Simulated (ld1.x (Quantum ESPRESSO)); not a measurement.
## Pseudopotential generation for astatine: RRKJ, PBE, scalar-relativistic.

```
Element                 : At (Z = 85)
Generator               : ld1.x (Quantum ESPRESSO) 7.5
Type                    : norm-conserving RRKJ (Kleinman–Bylander form)
Functional              : PBE
Relativity              : scalar-relativistic
Frozen core             : [Xe]
Valence charge          : 31
Reference configuration : 4f14 5d10 6s2 6p5
Partial waves           : 6s (bound): rc 0.70 bohr; 6p (bound): rc 1.75 bohr; 4f (bound): rc 0.55 bohr; 5d (bound): rc 1.95 bohr
Local potential         : the d channel
Core correction         : Bessel-smoothed model core inside 0.45 bohr
```

All-electron outer shells of the reference configuration (PBE, scalar-relativistic, ld1.x):

```json
{"shell": "4f", "level (eV)": "-194.49", "outermost node (bohr)": "–", "outermost maximum (bohr)": "0.33"}
{"shell": "5s", "level (eV)": "-186.52", "outermost node (bohr)": "0.43", "outermost maximum (bohr)": "0.74"}
{"shell": "5p", "level (eV)": "-116.83", "outermost node (bohr)": "0.46", "outermost maximum (bohr)": "0.82"}
{"shell": "5d", "level (eV)": "-39.62", "outermost node (bohr)": "0.49", "outermost maximum (bohr)": "0.97"}
{"shell": "6s", "level (eV)": "-19.37", "outermost node (bohr)": "0.93", "outermost maximum (bohr)": "1.70"}
{"shell": "6p", "level (eV)": "-6.67", "outermost node (bohr)": "1.07", "outermost maximum (bohr)": "2.19"}
```

**Question.** Does this generation succeed?

**Answer.** No. ld1.x (Quantum ESPRESSO) 7.5 stopped with "run_pseudo: Errors in PS-KS equation": the pseudo-atom solver did not find the valence states with the expected number of nodes, which is the usual sign of a ghost state. The 6s radius of 0.70 bohr lies inside the outermost node of the all-electron wave at 0.93 bohr. Before that it printed "Warning: n=1, l=0 expected 0 nodes, found 1".

Timing: the calculation behind this lasted 1.2 s of wall time on one thread (processor not recorded).
